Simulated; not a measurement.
Initial-state core-level shifts of the radon ion Rn2+ when its valence configuration changes from [Hg] 6p4. Calculated with a radial shooting solver on a logarithmic mesh with Libxc functionals: scalar-relativistic Kohn-Sham, LDA (Slater exchange, Perdew-Wang correlation), spin-polarised, spherical densities, point nucleus; open shells are filled with parallel spins first (spin-orbit coupling, left out, can overturn this in heavy ions). Shifts are changes of the shell-averaged eigenvalues in eV (positive: less bound).

valence                          3s       3d       4s       5s
[Xe] 4f13 5d10 6s2 6p5      -28.593  -28.413  -24.334  -11.852
[Xe] 4f14 5d10 6s1 6p5       -1.808   -1.806   -1.808   -1.749
[Xe] 4f14 5d9 6s2 6p5        -7.569   -7.617   -7.357   -6.545
[Xe] 4f13 5d10 6s1 6p6      -30.358  -30.176  -26.097  -13.549
[Xe] 4f14 5d9.5 6s2 6p4.5    -3.779   -3.802   -3.676   -3.281
[Xe] 4f12 5d10 6s2 6p6      -58.001  -57.648  -49.087  -23.759
[Xe] 4f13.5 5d10 6s2 6p4.5  -14.194  -14.103  -12.114   -5.919
[Xe] 4f14 5d10 6s1.5 6p4.5   -0.908   -0.907   -0.908   -0.879

Cost: 9 timed runs behind this took 0.29 to 0.39 s of wall time each (median 0.32 s), on one thread (processor not recorded).
